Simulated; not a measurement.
CH4ClGe, SMILES `[CH3][GeH][Cl]` radical. Charge 0, multiplicity 2.

```xyz
7

C    -0.6344    0.4629    0.4469
Ge    0.5569   -0.9779   -0.1303
Cl    2.5073   -0.0925   -0.4693
H    -0.6614    1.2270   -0.3329
H    -0.2643    0.9037    1.3716
H    -1.6389    0.0689    0.6064
H     0.1347   -1.5920   -1.4923
```

Question: What are the harmonic wavenumbers in cm⁻¹ at PBE0-D4/def2-TZVP (finite differences of forces, unscaled)? (Best estimate.)

Answer: The calculation gave: 117, 159, 409, 514, 589, 642, 784, 848, 1240, 1437, 1446, 2058, 3059, 3153, 3172.

Question: Is this a minimum?

Answer: Yes, all 15 modes are real.

Question: Give the ideal-gas thermochemistry at 298.15 K and 1 bar (rigid rotor, harmonic oscillator; point group C1, symmetry number 1).

Answer: Zero-point energy 117.4 kJ/mol; H(298) − E = 133.4 kJ/mol; entropy 317.5 J/(mol·K), of which translation 169.0, rotation 106.9, vibration 35.9, electronic 5.8; G(298) − E = 38.8 kJ/mol.

Question: Rotational constants (cm⁻¹)?

Answer: 0.3859, 0.1117, 0.08959.

Wall times of runs on this molecule (7 atoms): PBE0-D4/def2-TZVP relaxation, 16 s; PBE0-D4/def2-TZVP vibrational analysis, 66 s. They ran on 4 threads (processor not recorded). The program was a development build.
